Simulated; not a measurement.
A nudged elastic band was laid between two geometries of ClH$_{2}$InOS (6 atoms, charge 0, multiplicity 1).

Computed with RKS PBE0-D4/def2-SVP.

```yaml
movable_images: 7
climbing_image: yes
spring: 5.0 eV/Å²
optimiser: quadratic models (default)
start_path: IDPP
force_threshold: 0.05 eV/Å
iteration_limit: 20
end_points: relaxed
```

First end point:

```xyz
6
Properties=species:S:1:pos:R:3
O -0.643 1.656 -0.304
In -0.423 -0.317 -0.372
S 1.256 -1.580 0.763
Cl -1.981 -1.431 -1.701
H 0.011 2.084 0.261
H 1.821 -0.477 1.305
```

Last end point:

```xyz
6
Properties=species:S:1:pos:R:3
O -0.143 1.666 0.074
In -0.256 -0.292 -0.240
S 1.307 -1.769 0.770
Cl -1.972 -1.074 -1.629
H -0.839 2.144 -0.395
H 1.945 -0.740 1.374
```

Which bonds break or form, and what moves?

No bond is made or broken. The dihedral H5–O1–In2–Cl4 goes from 179 to 0°.

What energy profile does the band end with?

The forces met the threshold. The highest image is number 3 of 0 to 8, 1.3 kcal/mol above the first end and 2.9 kcal/mol above the last; the last end lies 1.6 kcal/mol below the first. A vibrational analysis at the climbing image gives one clearly imaginary mode, 253i cm⁻¹: a first-order saddle point.

| image | path coordinate (Å) | energy (kcal/mol) | dihedral H5–O1–In2–Cl4 (°) |
| --- | --- | --- | --- |
| 0 | 0.00 | 0.0 | 179 |
| 1 | 0.29 | 0.3 | 156 |
| 2 | 0.58 | 0.9 | 129 |
| 3 | 0.86 | 1.3 | 102 |
| 4 | 1.08 | 1.0 | 81 |
| 5 | 1.30 | 0.3 | 59 |
| 6 | 1.53 | -0.6 | 37 |
| 7 | 1.75 | -1.4 | 17 |
| 8 | 1.97 | -1.6 | 0 |

What is the geometry of the highest image?


```xyz
6
Properties=species:S:1:pos:R:3
O -0.116 1.714 -0.380
In -0.349 -0.265 -0.364
S 1.141 -1.760 0.742
Cl -2.115 -1.152 -1.611
H -0.448 2.138 0.420
H 1.930 -0.738 1.146
```

What are the harmonic wavenumbers there?

253i, 83, 112, 124, 231, 347, 387, 605, 693, 776, 2709, 3891 cm⁻¹.

The band took 11 iterations and of the order of 12 core-minutes.

Run time: 12 min on 1 thread of Intel(R) Xeon(R) Processor @ 2.50GHz (Skylake/Cascade Lake), on a shared host, peak memory 0.2 GiB.
